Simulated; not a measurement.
Species: Fr4+. Configuration: [Xe] 4f14 5d9 6s2 6p3 5f1 (not the ground configuration). Method: scalar-relativistic Kohn-Sham, r2SCAN, spin-polarised, spherical densities, finite nucleus; open shells are filled with parallel spins first (spin-orbit coupling, left out, can overturn this in heavy ions); meta-GGA in the generalised Kohn-Sham scheme; Fermi nuclear charge, rms radius 5.6951 fm; computed with a radial shooting solver on a logarithmic mesh with Libxc functionals.

Unscreened Slater integrals over Kohn-Sham orbitals (hartree). They are taken over the spin-up orbitals. Empty in this configuration: 6d.

integral,value
"F0(5f,5f)",0.51450
"F2(5f,5f)",0.25674
"F4(5f,5f)",0.16595
"F6(5f,5f)",0.12100
"F0(5f,6p)",0.47839
"F2(5f,6p)",0.23847
"G2(5f,6p)",0.19112
"G4(5f,6p)",0.13721
"F0(5f,6s)",0.52426
"G3(5f,6s)",0.19199
"F0(5f,5d)",0.62744
"F2(5f,5d)",0.27091
"F4(5f,5d)",0.16596
"G1(5f,5d)",0.29831
"G3(5f,5d)",0.18166
"G5(5f,5d)",0.12850
"F0(5f,6d)",0.39684
"F2(5f,6d)",0.17105
"F4(5f,6d)",0.10292
"G1(5f,6d)",0.12917
"G3(5f,6d)",0.095877
"G5(5f,6d)",0.072243
"F0(6p,6p)",0.45747
"F2(6p,6p)",0.25327
"F0(6p,6s)",0.49097
"G1(6p,6s)",0.31577
"F0(6p,5d)",0.55147
"F2(6p,5d)",0.19187
"G1(6p,5d)",0.063548
"G3(6p,5d)",0.059286
"F0(6p,6d)",0.38749
"F2(6p,6d)",0.19507
"G1(6p,6d)",0.21333
"G3(6p,6d)",0.13691
"F0(6s,6s)",0.53793
"F0(6s,5d)",0.63030
"G2(6s,5d)",0.11712
"F0(6s,6d)",0.40404
"G2(6s,6d)",0.11502
"F0(5d,5d)",0.88299
"F2(5d,5d)",0.46784
"F4(5d,5d)",0.31695
"F0(5d,6d)",0.43642
"F2(5d,6d)",0.11441
"F4(5d,6d)",0.053187
"G0(5d,6d)",0.024405
"G2(5d,6d)",0.032184
"G4(5d,6d)",0.027474
"F0(6d,6d)",0.34675
"F2(6d,6d)",0.18853
"F4(6d,6d)",0.12889

Derived for the open shells (J is the average intra-shell exchange parameter used in DFT+U). 5d: Racah B = F2/49 - 5 F4/441 = 0.005954 hartree, C = 35 F4/441 = 0.02515 hartree, C/B = 4.22, F4/F2 = 0.677, J = (F2 + F4)/14 = 0.05606 hartree. 6p: J = F2/5 = 0.05065 hartree. 5f: F4/F2 = 0.646, F6/F2 = 0.471, J = (286 F2 + 195 F4 + 250 F6)/6435 = 0.02114 hartree.

Time and hardware: the run behind this took 0.39 s of wall time on one thread of Arm Neoverse N1. The host was shared with other jobs, which can slow a run.
